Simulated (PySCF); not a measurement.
Someone meant to run CASSCF(7,5)/STO-3G (PySCF) on H₆Ge₂, charge +1, doublet, at a GFN2-xTB geometry (a state made from the parent by changing its charge; the spin is typed, not shown lowest).

The PySCF input:
```python
from pyscf import gto, scf, mcscf
import numpy

mol = gto.Mole()
mol.atom = '''
    Ge   -1.294595    0.137472   -0.022406
    Ge    1.294595   -0.137472    0.022406
    H    -1.734633   -0.848542   -1.077297
    H    -1.487745    1.587919   -0.393282
    H    -1.710041   -0.215607    1.385214
    H     1.488261   -1.575909    0.437188
    H     1.738569    0.880335    1.044956
    H     1.705590    0.171804   -1.396779
'''
mol.basis = 'sto-3g'
mol.charge = 1
mol.spin = 1
mol.verbose = 3
mol.build()

mf = scf.ROHF(mol)
mf.kernel()
mc = mcscf.CASSCF(mf, 5, 8)
mc.fix_spin_(ss=0.75)
mc.kernel()
occ = numpy.linalg.eigvalsh(mc.fcisolver.make_rdm1(mc.ci, mc.ncas, mc.nelecas))[::-1]
ss = mc.fcisolver.spin_square(mc.ci, mc.ncas, mc.nelecas)[0]
print('natural occupations', occ.round(4), ' <S^2>', round(ss, 4))
```

What the program printed (banner, timings and long lists left out):

```
converged SCF energy = -4106.76914624546
Traceback (most recent call last):
  File "input.py", line 25, in <module>
  File "site-packages/pyscf/mcscf/mc1step.py", line 870, in kernel
  File "site-packages/pyscf/mcscf/casci.py", line 875, in check_sanity
  File "site-packages/pyscf/mcscf/casci.py", line 825, in ncore
AssertionError
```

Diagnose this run.

The active electrons leave an odd number for the core. The run stops with an error: `AssertionError`. Mend: 7 active electrons.
```diff
 mf.kernel()
-mc = mcscf.CASSCF(mf, 5, 8)
+mc = mcscf.CASSCF(mf, 5, 7)
 mc.fix_spin_(ss=0.75)
```
The mended run converges to -4106.78484 Eh.
